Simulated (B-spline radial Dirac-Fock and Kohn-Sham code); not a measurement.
5f5/2 photoionisation of Cm⁶⁺ near threshold

System: curium as Cm⁶⁺, [Rn] 5f4. The computed 5f5/2 threshold is 88.10 eV; without correlation, outer thresholds are uncertain by 1 to 2 eV. With an open shell the threshold is an average over the terms of the final ion.

Input file task.json (cfg lists n, l and occupation; rrms is the nuclear radius in fm):

```json
{"items": [{
  "Z": 96,
  "q": 6,
  "cfg": [[1, 0, 2], [2, 0, 2], [2, 1, 6], [3, 0, 2], [3, 1, 6], [3, 2, 10], [4, 0, 2], [4, 1, 6], [4, 2, 10], [4, 3, 14], [5, 0, 2], [5, 1, 6], [5, 2, 10], [5, 3, 4], [6, 0, 2], [6, 1, 6]],
  "A": 247,
  "rrms": 5.8153,
  "do": ["binding", "quiet", "photo", "scan"],
  "hv": [21.22, 200, 213.0, 300, 600, 3400.0, 6000, 9100.0, 13000.0, 22162.9, 30600.0, 57400.0, 59318.2, 80000, 80300.0, 99500.0]
}]}
```

Run with: `python xray_run.py task.json out`

These are calculated numbers from an atomic code on a B-spline grid; the model is a relativistic central-field model (Hartree-Slater potential of the initial state, Latter tail, multipole expansion of the photon field, Dirac-Fock thresholds). Interchannel coupling and autoionising resonances are not included, so magnitudes near threshold are approximate.

```
kinetic energy (eV)  σ (Mb)      β
                1.5    4.07   0.42
                2.3    3.97   0.40
                3.7    3.82   0.38
                5.7    3.57   0.36
                9.0    3.21   0.35
               14.0    2.70   0.35
               21.9    2.02   0.39
               34.2    1.27   0.48
               53.5   0.584   0.69
               83.7   0.148   1.18
              130.9  0.0153   1.01
              204.6  0.0368  -0.65
              319.9  0.0664   0.09
```

The cross section has a minimum of 0.015 Mb near 131 eV kinetic energy, a Cooper minimum, where a dipole matrix element changes sign; it needs a radial node in the bound orbital. It is largest at the lowest energy, 4.07 Mb. β ranges from -0.97 (at 163.6 eV) to 1.60.
